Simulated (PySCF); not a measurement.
A PySCF script (with the pyscf-properties extension) for the NMR shieldings of `P([SiH2]C#CCC)[SiH2]C`, C$_{5}$H$_{13}$PSi$_{2}$, on a GFN2-xTB geometry:

```python
import basis_set_exchange as bse
import numpy as np
from pyscf import gto, dft
from pyscf.prop import nmr

atoms = """
C     2.032028    1.944774   -1.221787
C     2.008667    0.714108   -2.130296
C     1.055665   -0.270095   -1.658002
C     0.252517   -1.070886   -1.248002
Si   -0.934351   -2.323472   -0.599962
P    -0.823866   -2.269655    1.640222
Si   -1.936672   -0.391398    2.120750
C    -0.762386    1.065121    1.811876
H     2.294207    1.660373   -0.204999
H     1.055282    2.423910   -1.204699
H     2.764556    2.663466   -1.582695
H     1.740809    1.006961   -3.150271
H     3.001274    0.254400   -2.159569
H    -0.525267   -3.668775   -1.020259
H    -2.273556   -2.007368   -1.122110
H    -1.915704   -3.096145    1.823514
H    -3.161639   -0.223084    1.321522
H    -2.324105   -0.479592    3.534508
H    -1.236190    2.008731    2.061634
H     0.136294    0.972248    2.415042
H    -0.456482    1.103321    0.770046
"""
names = dict.fromkeys(["C", "Si", "P", "H"], "pcSseg-1")
basis = {el: gto.basis.parse(bse.get_basis(n, elements=[el], fmt="nwchem")) for el, n in names.items()}
mol = gto.M(atom=atoms, basis=basis, charge=0, verbose=0)
mf = dft.RKS(mol, xc="PBE0")
mf.grids.level = 2
mf.grids.alignment = dft.numint.BLKSIZE   # the property module wants whole blocks of grid points
mf.conv_tol = 1e-9
mf.kernel()

calc = nmr.RKS(mf)   # GIAO
C = mf.mo_coeff
Co = C[:, mf.mo_occ > 0]
resp = mf.gen_response(singlet=True, hermi=2)
def vind(x):   # induced exchange potential for any number of trial vectors
    d = np.einsum("pi,xij,qj->xpq", C, 2 * x.reshape(-1, C.shape[1], Co.shape[1]), Co, optimize=True)
    return np.einsum("xpq,pi,qj->xij", resp(d - d.transpose(0, 2, 1)), C, Co, optimize=True).ravel()
mo1, _ = nmr.rhf.solve_mo1(calc, with_cphf=vind)
sigma = calc.kernel(mo1)
for i, s in enumerate(sigma):   # ppm
    w = np.linalg.eigvalsh((s + s.T) / 2)
    print("%2d %-2s iso %8.1f  s11 %8.1f  s22 %8.1f  s33 %8.1f" % (i, mol.atom_pure_symbol(i), w.mean(), *w))
```

Question: What are the results?

Answer: 
```
 0 C  iso    170.6  s11    159.7  s22    167.2  s33    184.9
 1 C  iso    170.0  s11    159.1  s22    169.0  s33    182.1
 2 C  iso     64.1  s11    -40.6  s22    -28.3  s33    261.3
 3 C  iso    105.1  s11     23.3  s22     29.7  s33    262.2
 4 Si iso    419.2  s11    392.8  s22    414.6  s33    450.3
 5 P  iso    634.8  s11    572.0  s22    601.1  s33    731.4
 6 Si iso    392.9  s11    362.9  s22    384.2  s33    431.7
 7 C  iso    192.0  s11    187.2  s22    192.0  s33    196.8
 8 H  iso     30.4  s11     26.8  s22     29.3  s33     35.0
 9 H  iso     30.4  s11     27.1  s22     29.2  s33     35.0
10 H  iso     30.6  s11     25.8  s22     27.6  s33     38.2
11 H  iso     29.3  s11     24.0  s22     28.1  s33     35.8
12 H  iso     29.3  s11     24.0  s22     28.1  s33     35.6
13 H  iso     26.8  s11     22.8  s22     24.9  s33     32.9
14 H  iso     26.8  s11     23.2  s22     25.1  s33     32.1
15 H  iso     31.5  s11     25.4  s22     27.4  s33     41.6
16 H  iso     27.0  s11     23.7  s22     25.2  s33     32.3
17 H  iso     27.2  s11     23.2  s22     25.0  s33     33.3
18 H  iso     31.4  s11     26.3  s22     28.2  s33     39.8
19 H  iso     31.5  s11     27.9  s22     28.6  s33     37.8
20 H  iso     30.9  s11     24.5  s22     29.1  s33     39.2
```

These numbers come from an equivalent density-fitted implementation of the same equations, which agrees with the script to about 0.01 ppm for H and up to a few tenths of a ppm for heavy atoms, so last digits may differ.

Size and cost of the density-fitted run: 222 basis functions, 90 s wall time on 1 thread of an Arm Neoverse N1, shared host; peak memory 1.1 GiB.
